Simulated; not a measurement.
Results of a calculation; reference values are marked as such.
In28+, configuration [Ne] 3s1.5 3p6 3d3 4p0.5 (fractional occupations, a model configuration). Level of theory: scalar-relativistic Kohn-Sham, LDA (Slater exchange, Perdew-Zunger correlation), spin-unpolarised, spherical densities, point nucleus (a radial shooting solver on a logarithmic mesh with Libxc functionals).

Normalised radial functions P(r) = r R(r), r in bohr:

```
   r/bohr * 2p (the largest magnitude, 2.92, reaches the edge; | marks zero)
 0.002688 |*
  0.00303 |*
 0.003417 |*
 0.003852 |*
 0.004343 |*
 0.004897 |*
 0.005521 | *
 0.006225 | *
 0.007019 |  *
 0.007914 |  *
 0.008923 |   *
  0.01006 |    *
  0.01134 |     *
  0.01279 |      *
  0.01442 |        *
  0.01626 |          *
  0.01848 |            *
  0.02083 |               *
  0.02349 |                  *
  0.02649 |                     *
  0.02986 |                         *
  0.03367 |                             *
  0.03796 |                                 *
   0.0428 |                                     *
  0.04826 |                                         *
  0.05441 |                                             *
  0.06135 |                                                 *
  0.06917 |                                                    *
  0.07799 |                                                     *
  0.08794 |                                                      *
  0.09915 |                                                     *
   0.1118 |                                                   *
   0.1271 |                                              *
   0.1433 |                                         *
   0.1615 |                                   *
   0.1821 |                            *
   0.2053 |                     *
   0.2315 |               *
    0.261 |          *
   0.2943 |      *
   0.3318 |   *
   0.3741 | *
   0.4218 |*
   0.4756 *
   0.5363 *
   0.6046 *
   0.6817 *
   0.7686 *
   0.8736 *
    0.985 *
    1.111 *
    1.252 *
    1.412 *
    1.592 *
    1.795 *
    2.024 *
```

2p: eigenvalue -4993.4 eV, 0 radial nodes, <r> = 0.111 bohr, 90 % of the charge inside 0.181 bohr.

Run time: the calculation behind this needed 5.6 s (wall time) on one thread (processor not recorded).
